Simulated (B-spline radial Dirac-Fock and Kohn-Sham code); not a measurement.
# X-ray scattering factor of Rf⁹⁹⁺

System: Rf⁹⁹⁺ in the configuration [He] 2s2 2p1 (predicted ground configuration).

The run's input, task.json:

```json
{"items": [{
  "Z": 104,
  "q": 99,
  "cfg": [[1, 0, 2], [2, 0, 2], [2, 1, 1]],
  "A": 267,
  "rrms": 5.9532,
  "do": ["scatter"],
  "s": [0.0, 0.05, 0.1, 0.15, 0.2, 0.25, 0.3, 0.35, 0.4, 0.45, 0.5, 0.6, 0.7, 0.8, 0.9, 1.0, 1.1, 1.2, 1.4, 1.6, 1.8, 2.0, 2.5, 3.0, 3.5, 4.0, 5.0, 6.0],
  "pz": [0, 0.1, 0.14, 0.18, 0.25, 0.34, 0.46, 0.63, 0.86, 1.2, 1.6, 2.2, 2.9, 4.0, 5.4, 7.4, 10.0, 14.0, 19.0, 25.0, 34.0],
  "hv_scatter": [2000, 5000, 8047.8, 10000, 17479.3, 30000, 200000, 500000]
}]}
```

Launch: `python xray_run.py task.json out`

These are calculated numbers from a radial finite-basis atomic code; the model is relativistic Hartree-Fock (Dirac-Fock) wave functions, averaged over the configuration. f₀ is the Fourier transform of the spherical electron density, S the Waller-Hartree incoherent function, and s = sin θ/λ. The electron scattering factor follows from the Mott-Bethe formula f_e = 0.023934 Å⁻¹·(Z − f₀)/s².

```
s (Å⁻¹)     f₀      S  f_e (Å)
      0  5.000  0.000        –
   0.05  5.000  0.000  947.788
    0.1  4.999  0.001  236.948
   0.15  4.999  0.002  105.311
    0.2  4.998  0.004   59.238
   0.25  4.997  0.006   37.913
    0.3  4.995  0.008   26.329
   0.35  4.993  0.011   19.344
    0.4  4.991  0.015   14.810
   0.45  4.989  0.019   11.702
    0.5  4.986  0.023    9.479
    0.6  4.980  0.033    6.583
    0.7  4.973  0.045    4.837
    0.8  4.965  0.059    3.704
    0.9  4.955  0.074    2.927
      1  4.945  0.092    2.371
    1.1  4.933  0.110    1.960
    1.2  4.921  0.131    1.647
    1.4  4.893  0.177    1.210
    1.6  4.861  0.229    0.927
    1.8  4.825  0.286    0.733
      2  4.785  0.349    0.594
    2.5  4.672  0.528    0.380
      3  4.539  0.730    0.264
    3.5  4.391  0.947    0.195
      4  4.230  1.174    0.149
      5  3.887  1.626    0.096
      6  3.534  2.044    0.067
```

f₀ starts at the number of electrons, 5. The sum of ⟨r²⟩ over the electrons is 0.007560 bohr². For an ion f_e diverges as s goes to zero, because of the net charge.
